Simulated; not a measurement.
Polarisabilities and homonuclear dispersion coefficients (atomic units). Method: scalar-relativistic Kohn-Sham, LDA (Slater exchange, Perdew-Wang correlation), spin-unpolarised, spherical densities, finite nucleus; Fermi nuclear charge, rms radius of each element as measured or else 0.836 A^(1/3) + 0.57 fm; computed with a radial shooting solver on a logarithmic mesh with Libxc functionals. Response by self-consistent Sternheimer equations with the Hartree and adiabatic LDA kernel, the relativistic mass of each level held fixed and spin-orbit coupling left out. For heavy and open-shell atoms this level of theory can miss by tens of per cent. "Uncoupled" leaves out the induced potential. Quadrupole and octupole values are given only where no p, d or f shell is open.

| species | configuration | alpha1 (bohr^3) | alpha1, uncoupled | alpha2 (bohr^5) | alpha3 (bohr^7) | C6 | C8 | recommended alpha1 |
|---|---|---|---|---|---|---|---|---|
| B | [He] 2s2 2p1 | 25.05 | 37.09 | - | - | 124.1 | - | 20.5 +/- 0.1 |
| Th+ | [Rn] 6d1 7s2 | 81.94 | 138.2 | - | - | 1159 | - | - |
| Ar3+ | [Ne] 3s2 3p3 | 3.581 | 5.945 | - | - | 9.790 | - | - |
| Pa | [Rn] 5f2 6d1 7s2 | 156.9 | 3508 | - | - | 2655 | - | 154 +/- 20 |
| Cr | [Ar] 3d5 4s1 | 75.28 | 127.3 | - | - | 640.2 | - | 83 +/- 12 |
| Se3+ | [Ar] 3d10 4s2 4p1 | 6.318 | 10.40 | - | - | 22.22 | - | - |
| P2+ | [Ne] 3s2 3p1 | 9.066 | 15.33 | - | - | 32.46 | - | - |
| Cu | [Ar] 3d10 4s1 | 39.20 | 61.39 | 438.7 | 6532 | 250.8 | 12130 | 46.5 +/- 0.5 |

Recommended values: Schwerdtfeger and Nagle, table of static dipole polarisabilities (2023 update), measured or computed.

Beside tabulated values, note that spin-unpolarised runs miss the spin-polarisation part of the exchange energy of open shells.

Time and hardware: 8 timed runs behind this took 0.51 to 6.2 s of wall time each (median 0.88 s), on one thread (processor not recorded).
